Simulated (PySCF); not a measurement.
Metal–ligand bonds in Ta(F)4–Y. Isolated molecules, 0 K electronic values unless said otherwise. One relaxed conformer stands for each flexible species; it need not be the lowest. Multiplicities are imposed; where one is given, others were not computed. Strings in code marks are SMILES.

Calculation: PBE-D3(BJ)/def2-TZVP // PBE-D3(BJ)/def2-SVP run with PySCF. All candidates: neutral, multiplicity 1. 

```json
{
  "HOMO–LUMO gap": "4.90 eV",
  "LUMO": "-3.39 eV",
  "HOMO": "-8.29 eV"
}
```

Task: Say which member has these values.
A) [Ta(F)4(CH3)]
B) [Ta(F)4(OCH3)]
C) [Ta(F)4(OH)]

Result: A, [Ta(F)4(CH3)]. The others give [Ta(F)4(OH)]: 6.03 eV, -3.29 eV, -9.32 eV; [Ta(F)4(OCH3)]: 5.80 eV, -2.68 eV, -8.49 eV
